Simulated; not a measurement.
Ionisation ladder of ruthenium, from Ru I to Ru XI. Each ion is in the ground configuration listed by NIST, and IE = E(next ion) - E(this ion). All-electron calculation, scalar-relativistic Kohn-Sham, r2SCAN, spin-polarised, spherical densities, finite nucleus; open shells are filled with parallel spins first (spin-orbit coupling, left out, can overturn this in heavy ions); meta-GGA in the generalised Kohn-Sham scheme; Fermi nuclear charge, rms radius 4.4809 fm. Program: a radial shooting solver on a logarithmic mesh with Libxc functionals.

| species | configuration | E (hartree) | IE, Delta-SCF (eV) | <r> HOMO (bohr) | IE, NIST (eV) | kind | error (eV) |
|---|---|---|---|---|---|---|---|
| Ru I | [Kr] 4d7 5s1 | -4531.39370 | 7.703 | 1.73 | 7.361 | exp. | +0.343 |
| Ru II | [Kr] 4d7 | -4531.11061 | 16.200 | 1.67 | 16.8 | semi-emp. | -0.560 |
| Ru III | [Kr] 4d6 | -4530.51529 | 27.542 | 1.54 | 28.470 | semi-emp. | -0.928 |
| Ru IV | [Kr] 4d5 | -4529.50315 | 46.450 | 1.42 | 45 | theory | +1.450 |
| Ru V | [Kr] 4d4 | -4527.79612 | 61.291 | 1.36 | 59 | theory | +2.291 |
| Ru VI | [Kr] 4d3 | -4525.54373 | 77.005 | 1.30 | 76 | theory | +1.005 |
| Ru VII | [Kr] 4d2 | -4522.71383 | 93.462 | 1.26 | 93 | theory | +0.462 |
| Ru VIII | [Kr] 4d1 | -4519.27918 | 110.51 | 1.21 | 110 | theory | +0.5 |
| Ru IX | [Kr] | -4515.21805 | 180.26 | 1.03 | 178.41 | semi-emp. | +1.8 |
| Ru X | [Ar] 3d10 4s2 4p5 | -4508.59363 | 200.53 | 1.01 | 198 | theory | +2.5 |
| Ru XI | [Ar] 3d10 4s2 4p4 | -4501.22441 | 220.53 | 0.997 | 220 | theory | +0.6 |

Reference values: NIST Atomic Spectra Database (exp. = measured, semi-emp. = semi-empirical, theory = theoretical value adopted there). Errors are taken from the NIST values before rounding. The ionisation energy per charge of the ion left behind rises most, in proportion, at Ru IX ([Kr]), from 13.814 to 20.029 eV. Against the entries that are not theoretical the mean signed error is -0.2 % and the largest +4.7 %. Open shells are spherical and high-spin; term and fine-structure splittings are not resolved.

Time and hardware: 12 timed runs behind this took 0.14 to 2.7 s of wall time each (median 0.15 s), on one thread (processor not recorded).
